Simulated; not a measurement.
The gradient vanishes at this geometry of H7OSi2 (charge +1), reached from a start meant as [H7OSi2]+.

```xyz
10

Si     0.5454    -0.1732    -0.7312
O      1.5163    -0.6177     0.8267
Si    -1.5934     0.6113    -0.1199
H      1.5363     0.7997    -1.2630
H      1.9115     0.0677     1.4028
H      1.3224    -1.4243     1.3459
H      0.6572    -1.5078    -1.3775
H     -2.2659    -0.4970     0.6149
H     -2.2440     0.9210    -1.4250
H     -1.3855     1.8201     0.7261
```
Charge +1, spin multiplicity 1.

### Question
Is this stationary point a minimum or a saddle point for PBE/def2-TZVP, restricted? Give the evidence from the Hessian.

### Answer
Minimum. Modes (cm⁻¹): 60, 89, 128, 276, 326, 380, 479, 501, 534, 641, 779, 808 (the lowest ones). Another start of this set ends 17.2 kcal/mol lower at this level (the intended structure, SMILES [SiH3][OH+][SiH3]; Cs).
